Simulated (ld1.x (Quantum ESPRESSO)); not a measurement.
What the settings do to the TM potential of Np (Z = 93)

Base potential:

* Element: Np (Z = 93)
* Generator: ld1.x (Quantum ESPRESSO) 7.5
* Type: norm-conserving Troullier–Martins (Kleinman–Bylander form)
* Functional: LDA (PZ)
* Relativity: scalar-relativistic
* Frozen core: [Xe] 4f14 5d10
* Valence charge: 15
* Reference configuration: 5f4 6s2 6p6 6d1 7s0.5 7p0 (charge +1.5)
* Partial waves: 6p (bound): rc 2.80 bohr; 6d (bound): rc 3.35 bohr; 5f (bound): rc 1.60 bohr; 6s (bound): rc 2.60 bohr
* Local potential: the s channel
* Core correction: none

Occupied shells without a wave of their own: 7s. They enter only through the test configuration that unscreens the potential.

All-electron outer shells of the reference configuration (LDA (PZ), scalar-relativistic, ld1.x):

| shell | level (eV) | outermost node (bohr) | outermost maximum (bohr) |
| --- | --- | --- | --- |
| 5p | -227.02 | 0.40 | 0.69 |
| 5d | -114.39 | 0.42 | 0.78 |
| 6s | -59.92 | 0.76 | 1.31 |
| 6p | -33.82 | 0.87 | 1.58 |
| 5f | -14.09 | 0.43 | 1.02 |
| 7s | -12.55 | 1.70 | 3.17 |
| 6d | -11.28 | 1.05 | 2.29 |
| 7p | -7.89 | 2.12 | 4.18 |

Cutoffs, loose and tight: the cutoffs (Ry, on a coarse ladder) from which the occupation-weighted sum of valence levels, in a spherical-Bessel basis at the reference potential, stays within 10 and 1 mRy of its value at 400 Ry. They do not see the model core or the augmentation charge, which bear on the density cutoff. Test errors are all-electron minus pseudo excitation energies from the reference, over the configurations 5f4 6s2 6p6 6d1 7s2 7p0; 5f4 6s2 6p6 6d1 7s1 7p0; 5f4 6s2 6p6 6d1 7s0 7p0; 5f4 6s2 6p6 6d1.5 7s1.5 7p0; 5f4 6s2 6p6 6d0 7s0 7p0; 5f5 6s2 6p6 6d1 7s0 7p0; 5f4 6s2 6p5 6d1 7s2 7p0 (two spin-polarised tests are not counted in the largest error). A dash means not determined; rows that change the core or the reference have their own tests. The largest error is taken over the tests solved by every variant that gives reliable tests at all: 5f4 6s2 6p5 6d1 7s2 7p0; 5f4 6s2 6p6 6d0 7s0 7p0; 5f4 6s2 6p6 6d1 7s0 7p0; 5f4 6s2 6p6 6d1 7s1 7p0; 5f5 6s2 6p6 6d1 7s0 7p0.

Cutoffs are not given where the Bessel-basis levels miss the radial ones by over 6 mRy, ghosts where they miss by over 20 mRy; a channel whose overlap is not positive is not tested.

On the changes marked as counting shells twice: ld1.x takes every shell without a wave as core, so the model core holds the marked electrons as well and exchange and correlation see them twice. This cancels in the reference configuration, but the file is broken for other ones, and its errors say nothing about a proper core correction.

| change | outcome | bound ghosts | largest test error (meV) |
| --- | --- | --- | --- |
| base | generated, misses its reference levels by 5.41 eV | not determined | -10690 |
| core correction a·sin(br)/r model core inside 0.76 bohr (7s counted twice) | generated, misses its reference levels by 5.54 eV | not determined | -10955 |
| core correction a·sin(br)/r model core inside 0.94 bohr (7s counted twice) | generated, misses its reference levels by 5.54 eV | not determined | -10955 |
| core correction a·sin(br)/r model core inside 1.18 bohr (7s counted twice) | generated, misses its reference levels by 5.54 eV | not determined | -10956 |
| core correction a·sin(br)/r model core inside 1.42 bohr (7s counted twice) | generated, misses its reference levels by 5.54 eV | not determined | -10956 |
| core correction a·sin(br)/r model core inside 1.62 bohr (7s counted twice) | generated, misses its reference levels by 5.55 eV | not determined | -10957 |
| core correction a·sin(br)/r model core inside 1.92 bohr (7s counted twice) | generated, misses its reference levels by 5.55 eV | not determined | -10956 |

Run times: 7 timed runs behind this took 4.2 to 11 s of wall time each (median 5.3 s), on one thread (processor not recorded).
